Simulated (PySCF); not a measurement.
Spectrum to structure. The calculation used TDDFT CAM-B3LYP/def2-SVPD, vertical, gas phase, core orbitals frozen in the response (PySCF 2.14.0, density-fitted response routines). Geometries: GFN2-xTB, one conformer each.

```
state  E (eV)       f   main configurations (H = HOMO, L = LUMO)
   S1    6.07   0.126                                  H→L (93%)
   S2    6.57  0.0002                   H→L+3 (50%), H→L+4 (31%)
   S3    6.68   0.277                                H→L+2 (92%)
   S4    6.69  0.0043    H-1→L (47%), H→L+1 (34%), H-1→L+2 (12%)
   S5    6.79  0.0004    H→L+1 (50%), H-1→L (28%), H-1→L+2 (10%)
   S6    7.20  0.0026    H-1→L+2 (47%), H-3→L (31%), H-1→L (13%)
   S7    7.40  0.0018  H-3→L (47%), H-1→L+2 (26%), H-3→L+2 (11%)
   S8    7.57   0.107                  H-2→L (76%), H-3→L+4 (9%)
```

Triplets computed (Tamm–Dancoff): 3.86, 5.00, 6.10 eV.

Question: Which structure fits?
A. `[H]/N=C(/CC#C[SiH3])C(=O)O`
B. `Cc1nc(C#N)c(F)o1`
C. `FC(F)(F)Oc1ccsn1`

Answer: B. Its S1, at 6.07 eV, is the highest among the candidates; the nearest of the others has S1 at 5.68 eV. S1 is HOMO→LUMO (93%). Löwdin shares by element: HOMO carbon 55% or more, nitrogen 11% or more (atoms not listed hold the other 34%); LUMO carbon 43% or more, oxygen 14%, nitrogen 13% or more (atoms not listed hold the other 30%). At the same level the other candidates give, for their lowest levels:
- `FC(F)(F)Oc1ccsn1`: 5.68 eV (f 0.146); 6.04 eV (f 0.001); 6.21 eV (f 0.001); 6.43 eV (f 0.050); 7.08 eV (f 0.000); T1 4.12 eV; HOMO -9.07, LUMO -0.33 eV
- `[H]/N=C(/CC#C[SiH3])C(=O)O`: 4.17 eV (f 0.004); 5.42 eV (f 0.000); 5.62 eV (f 0.037); 5.80 eV (f 0.005); 6.27 eV (f 0.000); T1 3.50 eV; HOMO -9.08, LUMO -0.90 eV

Cost: 3 timed runs behind this (TDDFT CAM-B3LYP/def2-SVPD; inputs of 12 to 16 atoms) needed 87 s to 1.9 min of wall time each, on one thread of Arm Neoverse V1 or Intel Xeon at 2.7 GHz (where recorded). Some hosts were shared, so the times are rough.
